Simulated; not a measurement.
Harmonic frequencies (cm⁻¹) at PBE0-D4/def2-TZVP from the program: 86, 159, 198, 224, 333, 446, 606, 635, 669, 752, 841, 889, 973, 982, 1041, 1249, 1256, 1400, 1441, 1491, 1492, 1582, 2147, 3040, 3043, 3083, 3108, 3127, 3591, 3685.

Each molecule was computed in one conformer, which needn't be the lowest.

Q: Which molecule is it?
A. `O[SiH2]C[SiH2]`•
B. `CC[SiH]N`•
C. `[CH3][Sn]([OH])[Cl]`•
D. `C=C[SiH2][O]`•

A: B.

Wall-clock times of runs on species here: PBE0-D4/def2-TZVP vibrational analysis (4 runs), 92 s to 2.4 min each. They ran on 4 threads of various Arm Neoverse and Intel Xeon processors. Shared hosts; development build.
